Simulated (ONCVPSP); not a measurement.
Am (Z = 95), ONCV: configuration errors across variants

| Property | Result |
| --- | --- |
| Element | Am (Z = 95) |
| Generator | ONCVPSP 4.0.1 |
| Type | optimised norm-conserving Vanderbilt (ONCV) |
| Functional | PBE |
| Relativity | scalar-relativistic |
| Frozen core | [Xe] 4f14 5d10 |
| Valence charge | 17 |
| Reference configuration | 5f7 6s2 6p6 7s1.5 7p0.5 |
| Partial waves | 6s+7s: rc 2.10 bohr, ncon 5, nbas 9, qcut 4.4 1/bohr, 3 projectors, debl 0.8 Ha; 6p+7p: rc 2.35 bohr, ncon 4, nbas 7, qcut 4.6 1/bohr, 2 projectors; d scattering state at 0.4 Ha: rc 2.40 bohr, ncon 4, nbas 7, qcut 3.5 1/bohr, 2 projectors, debl 2.8 Ha; 5f: rc 1.75 bohr, ncon 4, nbas 9, qcut 9.9 1/bohr, local |
| Local potential | the f channel |
| Core correction | none |

In the d channel the program set the typed energies aside and used 0.050, 2.850 Ha.

All-electron excitation energies from the reference (eV): (1) 5f7 6s2 6p6 7s2 7p0 -1.500; (2) 5f7 6s2 6p6 7s1 7p0 4.893; (3) 5f7 6s2 6p6 7s0 7p0 16.768; (4) 5f6 6s2 6p6 6d1 7s1 7p0 8.182.

A true bound ghost makes a file unfit for plane-wave use even where its test errors are small: the radial tests pick states by their node count and pass the ghost by.

Errors AE − PS in meV (a dash: test not solved or not reliable):

```csv
change,(1),(2),(3),(4),bound ghosts,GHOST(+) flags above zero
base,+1.1,-3.5,-10,+50,s,"s, p, d"
p: qcut 2.9,+1.1,-3.5,-10,+51,s,"s, p, d"
p: qcut 3.8,+1.1,-3.5,-10,+56,s,"s, p, d"
p: qcut 5.3,+1.1,-3.5,-10,+44,s,"s, p, d"
p: qcut 6,+1.1,-3.5,-10,+38,s,"s, p, d"
```

(1) Give the same row for: p: qcut 6.6.

Results:

(1) +1.1, -3.6, -10, +34; bound ghosts: s; GHOST(+) flags above zero: s, p, d.

Run times: 6 timed runs behind this needed 8.1 to 8.2 s of wall time each (median 8.1 s), on one thread (processor not recorded).
